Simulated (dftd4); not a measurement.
HS, charge -1, singlet, geometry from GFN2-xTB (a state made from the parent by changing its charge); D4 for pbe0 in dftd4 4.2.0.

Here is a job for dftd4.
```
$ dftd4 mol.xyz --func pbe0 --charge -1 --json dftd4.json --noedisp --grad

# file mol.xyz
2

S     -0.00000000    -0.00000000    -0.07864229
H      0.00000000     0.00000000     1.25827659
```

It wrote (shortened):

```
                    ____  _____ _____     ____  _  _
      -------------|  _ \|  ___|_   _|---|  _ \| || |------------
     |             | | | | |_    | | ___ | | | | || |_           |
     |             | |_| |  _|   | ||___|| |_| |__   _|          |
     |             |____/|_|     |_|     |____/   |_|            |
     |             ===================================           |
     |            E. Caldeweyher, S. Ehlert & S. Grimme          |
     |          Mulliken Center for Theoretical Chemistry        |
     |                    University of Bonn                     |
      -----------------------------------------------------------

Rational (Becke-Johnson) damping: pbe0-D4-ATM
---------------------
  s6         1.0000
  s8         1.2007
  s9         1.0000
  a1         0.4009
  a2         5.0293
 alp        16.0000
--------------------

Dispersion energy:      -3.3935741256155E-04 Eh

Gradient norm:           1.1241612580182E-04 Eh/a0
--------------------------------------------------
     #    Z           dE/dx      dE/dy      dE/dz
--------------------------------------------------
     1   16 S     0.000E+00  0.000E+00  7.949E-05
     2    1 H     0.000E+00  0.000E+00 -7.949E-05
--------------------------------------------------

Virial:
--------------------------------------------------
      component           x          y          z
--------------------------------------------------
          x       0.000E+00  0.000E+00  0.000E+00
          y       0.000E+00  0.000E+00  0.000E+00
          z       0.000E+00  0.000E+00 -2.008E-04
--------------------------------------------------

[Info] Dispersion results written to 'dftd4.txt'
[Info] JSON dump of results written to 'dftd4.json'
```
